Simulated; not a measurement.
The numbers below are computed, except where a source is named.
Problem. Ionisation of neutral radium, [Rn] 7s2, to [Rn] 7s1 as the strength of local exchange is varied. Level of theory: scalar-relativistic Kohn-Sham, Slater X-alpha exchange (alpha = 2/3 is LDA exchange), no correlation, spin-unpolarised, spherical densities, point nucleus (a radial shooting solver on a logarithmic mesh with Libxc functionals).

| alpha | E(Ra) (hartree) | exchange (hartree) | IE (eV) | -e of the level emptied (eV) | <r> of it (bohr) |
|---|---|---|---|---|---|
| 0.652 | -24943.0828 | -404.9615 | 4.751 | 2.582 (7s) | 4.859 |
| 0.667 | -24952.4683 | -414.4334 | 4.820 | 2.643 (7s) | 4.833 |
| 0.754 | -25006.9740 | -469.5076 | 5.227 | 3.007 (7s) | 4.692 |
| 0.818 | -25047.1458 | -510.1716 | 5.536 | 3.287 (7s) | 4.595 |
| 0.869 | -25079.2036 | -542.6666 | 5.789 | 3.517 (7s) | 4.521 |
| 0.901 | -25099.3391 | -563.0967 | 5.949 | 3.664 (7s) | 4.476 |
| 0.926 | -25115.0811 | -579.0797 | 6.077 | 3.781 (7s) | 4.442 |
| ? | -24993.8066 | -456.1924 | 5.127 | 2.918 (7s) | 4.725 |

Which alpha was used in the last row?

Solution. alpha = 0.733. NIST Atomic Spectra Database: 5.278 eV (measured). The Delta-SCF value meets it near alpha = 0.76. Spin polarisation and multiplet splitting are left out, so open shells lie too high by an amount that depends on their filling.

Beside tabulated values, note that spin-unpolarised runs miss the spin-polarisation part of the exchange energy of open shells, and scalar-relativistic runs lack spin-orbit coupling.

Cost: 16 timed runs behind this took 0.15 to 0.17 s of wall time each (median 0.16 s), on one thread (processor not recorded).
